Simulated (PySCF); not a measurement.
Gas-phase XPS of Al(NH2tBu)F3, computed

Species: Al(NH2tBu)F3, C4H11AlF3N.
Bonds: Al1–N2, Al1–F18, Al1–F19, Al1–F20, N2–C3, C3–C4, C3–C5, C3–C6. Hydrogens: H7, H8 on N2; H9, H10, H11 on C4; H12, H13, H14 on C5; H15, H16, H17 on C6.

Method used: PySCF 2.14.0, delta-SCF UKS SCAN, pcX-2 on the ionised atom, pcseg-1 elsewhere, spin-free X2C. Each binding energy is the total energy of the core-ionised species, with the hole localised on one atom, minus that of the ground state; both are solved self-consistently, so orbital relaxation is included.

Problem. List the computed XPS lines with their assignment.

Solution. 
```
    atom(s)      bonded to  level  binding energy (eV)  above the level's lowest (eV)  count
        Al1      3 F and N  Al 1s              1567.73                           0.00      1
F18/F19/F20             Al   F 1s               691.14                           0.00      3
         N2  C, 2 H and Al   N 1s               407.36                           0.00      1
         C3      N and 3 C   C 1s               292.77                          +1.24      1
   C4/C5/C6      C and 3 H   C 1s               291.53                           0.00      3
```

The listed C 1s values span 1.24 eV, from C4/C5/C6 (bonded to C and 3 H) to C3 (bonded to N and 3 C).

Problem. Give the binding energy of N 1s of N2 (atom 2) in hartree and in kJ/mol.

Solution. 407.36 eV = 14.9702 Eh = 39304 kJ/mol.

One atom of each set of topologically equivalent atoms was ionised and stands for the set; in this conformer not all members are related by symmetry, and their own values weren't computed. Isolated species at its PBE0-D3(BJ)/def2-SVP geometry, gas phase.

Hardware: 2 threads of an AMD EPYC 7B13, shared host with 64 logical CPUs at a one-minute load of 7.2. Cost: 58 s wall, 2.6 min CPU, 1.0 GiB resident at most.
